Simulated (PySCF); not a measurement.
Members of one series of related molecules.

All values: PBE0/pcSseg-1 (PySCF) at GFN2-xTB geometries, gas phase, one conformer each.

**Question.** Rank by the lowest Hirshfeld charge on any atom, highest value first.
A. `CO[SiH2]CC(=C=O)C1CC1`
B. `[SiH2](CC(C(=O)C)=C=O)OC`
C. `CCC(=C=O)C[SiH2]OC`

**Answer.** C (-0.214 e), A (-0.229 e), B (-0.241 e).

**Question.** Rank by HOMO energy, lowest first.
A. `CO[SiH2]CC(Cl)=C=O`
B. `CO[SiH2]CC(=C=O)S[SiH3]`
C. `CCC(=C=O)C[SiH2]OC`
D. `CO[SiH2]CC(=C=O)OC`
E. `CO[SiH2]CC(=C=O)C(C)=O`

**Answer.** E (-7.39 eV), A (-6.55 eV), B (-6.36 eV), C (-6.00 eV), D (-5.75 eV).

All values together:

```
                 SMILES                       change      formula  μ (D)  HOMO (eV)  LUMO (eV)  lowest IAO charge (e)  highest IAO charge (e)  lowest Hirshfeld charge (e)  highest Hirshfeld charge (e)
         CO[SiH2]CC=C=O                       parent     C4H8O2Si   2.74      -6.41      -0.82             -0.643 (O)             +1.018 (Si)                   -0.224 (O)                   +0.396 (Si)
CO[SiH2]CC(=C=O)S[SiH3]     H on C replaced by SSiH3  C4H10O2SSi2   3.64      -6.36      -1.38             -0.639 (O)             +1.006 (Si)                   -0.205 (O)                   +0.397 (Si)
     CO[SiH2]CC(=C=O)CF      H on C replaced by CH2F    C5H9FO2Si   3.34      -6.61      -1.07             -0.644 (O)             +1.012 (Si)                   -0.213 (O)                   +0.397 (Si)
     CO[SiH2]CC(Cl)=C=O        H on C replaced by Cl   C4H7ClO2Si   2.75      -6.55      -1.91             -0.641 (O)             +1.018 (Si)                   -0.227 (O)                   +0.383 (Si)
     CO[SiH2]CC(=C=O)OC      H on C replaced by OCH3    C5H10O3Si   2.21      -5.75      -1.36             -0.639 (O)             +1.020 (Si)                   -0.226 (O)                   +0.388 (Si)
     CCC(=C=O)C[SiH2]OC      H on C replaced by C2H5    C6H12O2Si   2.69      -6.00      -0.68             -0.641 (O)             +1.012 (Si)                   -0.214 (O)                   +0.394 (Si)
   CC#CC(=C=O)C[SiH2]OC  H on C replaced by propynyl    C7H10O2Si   2.59      -6.02      -1.15             -0.641 (O)             +1.024 (Si)                   -0.228 (O)                   +0.391 (Si)
  CO[SiH2]CC(=C=O)C1CC1       H on C replaced by cPr    C7H12O2Si   1.36      -6.04      -0.90             -0.636 (O)             +1.009 (Si)                   -0.229 (O)                   +0.393 (Si)
 C/N=C\C(=C=O)C[SiH2]OC    H on C replaced by CH=NMe   C6H11NO2Si   2.51      -6.44      -1.24             -0.641 (O)             +1.016 (Si)                   -0.215 (O)                   +0.397 (Si)
 CO[SiH2]CC(=C=O)C(C)=O     H on C replaced by COCH3    C6H10O3Si   2.04      -7.39      -1.67             -0.663 (O)             +1.008 (Si)                   -0.241 (O)                   +0.349 (Si)
```

Conformers: `[CH3:1][O:2][SiH2:3][CH2:4][CH:5]=[C:6]=[O:7]` with C1–O2–Si3–C4 179°, O2–Si3–C4–C5 -58°, Si3–C4–C5–C6 -112°; `[CH3:1][O:2][SiH2:3][CH2:4][C:5](=[C:6]=[O:7])[S:8][SiH3:9]` with C1–O2–Si3–C4 180°, O2–Si3–C4–C5 50°, Si3–C4–C5–C6 63°, C4–C5–S8–Si9 82°; `[CH3:1][O:2][SiH2:3][CH2:4][C:5](=[C:6]=[O:7])[CH2:8][F:9]` with C1–O2–Si3–C4 179°, O2–Si3–C4–C5 -54°, Si3–C4–C5–C6 -101°, C4–C5–C8–F9 80°; `[CH3:1][O:2][SiH2:3][CH2:4][C:5]([Cl:6])=[C:7]=[O:8]` with C1–O2–Si3–C4 -177°, O2–Si3–C4–C5 -160°, Si3–C4–C5–Cl6 -53°; `[CH3:1][O:2][SiH2:3][CH2:4][C:5](=[C:6]=[O:7])[O:8][CH3:9]` with C1–O2–Si3–C4 -179°, O2–Si3–C4–C5 -57°, Si3–C4–C5–C6 133°, C4–C5–O8–C9 170°; `[CH3:1][CH2:2][C:3](=[C:4]=[O:5])[CH2:6][SiH2:7][O:8][CH3:9]` with C1–C2–C3–C4 -98°, C2–C3–C6–Si7 86°, C3–C6–Si7–O8 -56°, C6–Si7–O8–C9 177°; `[CH3:1][C:2]#[C:3][C:4](=[C:5]=[O:6])[CH2:7][SiH2:8][O:9][CH3:10]` with C3–C4–C7–Si8 70°, C4–C7–Si8–O9 -178°, C7–Si8–O9–C10 -179°; `[CH3:1][O:2][SiH2:3][CH2:4][C:5](=[C:6]=[O:7])[CH:8]1[CH2:9][CH2:10]1` with C1–O2–Si3–C4 -61°, O2–Si3–C4–C5 -175°, Si3–C4–C5–C6 -113°, C4–C5–C8–C9 -110°; `[CH3:1]/[N:2]=[CH:3]\[C:4](=[C:5]=[O:6])[CH2:7][SiH2:8][O:9][CH3:10]` with N2–C3–C4–C5 4°, C3–C4–C7–Si8 -79°, C4–C7–Si8–O9 61°, C7–Si8–O9–C10 -178°; `[CH3:1][O:2][SiH2:3][CH2:4][C:5](=[C:6]=[O:7])[C:8]([CH3:9])=[O:10]` with C1–O2–Si3–C4 -177°, O2–Si3–C4–C5 -166°, Si3–C4–C5–C6 165°, C4–C5–C8–C9 -174°.

**Question.** Give the shifts from the parent, `CO[SiH2]CC=C=O`.

**Answer.** 
| SMILES | change in μ (D) | change in HOMO (eV) | change in LUMO (eV) |
| --- | --- | --- | --- |
| CO[SiH2]CC(=C=O)S[SiH3] | +0.90 | +0.05 | -0.56 |
| CO[SiH2]CC(=C=O)CF | +0.60 | -0.20 | -0.25 |
| CO[SiH2]CC(Cl)=C=O | +0.01 | -0.14 | -1.09 |
| CO[SiH2]CC(=C=O)OC | -0.53 | +0.66 | -0.54 |
| CCC(=C=O)C[SiH2]OC | -0.05 | +0.41 | +0.14 |
| CC#CC(=C=O)C[SiH2]OC | -0.15 | +0.39 | -0.33 |
| CO[SiH2]CC(=C=O)C1CC1 | -1.38 | +0.37 | -0.08 |
| C/N=C\C(=C=O)C[SiH2]OC | -0.23 | -0.03 | -0.42 |
| CO[SiH2]CC(=C=O)C(C)=O | -0.70 | -0.98 | -0.85 |

Cost: 10 timed runs behind this (PBE0/pcSseg-1 NMR shielding; inputs of 15 to 22 atoms) took 22 s to 2.1 min of wall time each (median 95 s), on one thread of Arm Neoverse N1 or Arm Neoverse V1. The hosts were shared with other jobs, which can slow a run.
